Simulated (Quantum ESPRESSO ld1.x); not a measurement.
The numbers below are computed, except where a source is named.
Question: The berkelium ion Bk2+, configuration [Rn] 5f7 6f2 (not the ground configuration). Level of theory: Dirac Kohn-Sham, exchange-only LDA, spin-unpolarised, spherical densities, point nucleus; open shells fill j = l - 1/2 first (ld1.x of Quantum ESPRESSO 7.5). Some entries of the table are withheld. Estimate them.

| orbital | occ. | eigenvalue (eV) | <r^2> (bohr^2) | r(max) (bohr) |
|---|---|---|---|---|
| 1s1/2 | 2 | -131944 | 0.0002241 | 0.0074 |
| 2s1/2 | 2 | -25174.1 | 0.003274 | 0.045 |
| 2p1/2 | 2 | -24311.3 | 0.002230 | 0.032 |
| 2p3/2 | 4 | -19314.2 | 0.003389 | 0.041 |
| 3s1/2 | 2 | -6483.30 | 0.02124 | 0.126 |
| 3p1/2 | 2 | -6092.18 | 0.01898 | 0.116 |
| 3p3/2 | 4 | -4924.78 | 0.02505 | 0.136 |
| 3d3/2 | 4 | (1) | 0.01866 | 0.104 |
| 3d5/2 | 6 | (2) | 0.02025 | 0.109 |
| 4s1/2 | 2 | -1723.94 | 0.09745 | 0.281 |
| 4p1/2 | 2 | -1545.41 | 0.09657 | 0.276 |
| 4p3/2 | 4 | -1232.68 | 0.1230 | 0.311 |
| 4d3/2 | 4 | -953.184 | 0.1206 | (3) |
| 4d5/2 | 6 | -896.862 | 0.1288 | (4) |
| 4f5/2 | 6 | -528.384 | 0.1186 | 0.259 |
| 4f7/2 | 8 | -513.056 | 0.1225 | 0.263 |
| 5s1/2 | 2 | -415.928 | 0.4038 | 0.577 |
| 5p1/2 | 2 | -343.772 | 0.4332 | 0.586 |
| 5p3/2 | 4 | -264.446 | 0.5521 | 0.660 |
| 5d3/2 | 4 | -159.485 | 0.6753 | 0.704 |
| 5d5/2 | 6 | -147.637 | 0.7242 | 0.727 |
| 6s1/2 | 2 | -83.2989 | 1.886 | 1.20 |
| 6p1/2 | 2 | -61.2873 | 2.297 | 1.29 |
| 6p3/2 | 4 | -47.4394 | 3.060 | 1.49 |
| 5f5/2 | 6 | -34.1383 | 1.480 | 0.881 |
| 5f7/2 | 1 | -32.4729 | 1.557 | 0.895 |
| 6f5/2 | 2 | -6.6590 | 28.54 | (5) |
| 6f7/2 | 0 | -6.6053 | 29.11 | (6) |

Answer: 
(1) 3d3/2 eigenvalue (eV): -4320.36
(2) 3d5/2 eigenvalue (eV): -4091.16
(3) 4d3/2 r(max) (bohr): 0.299
(4) 4d5/2 r(max) (bohr): 0.309
(5) 6f5/2 r(max) (bohr): 4.40
(6) 6f7/2 r(max) (bohr): 4.43

The calculation behind this needed 1.3 s (wall time) on one thread (processor not recorded).
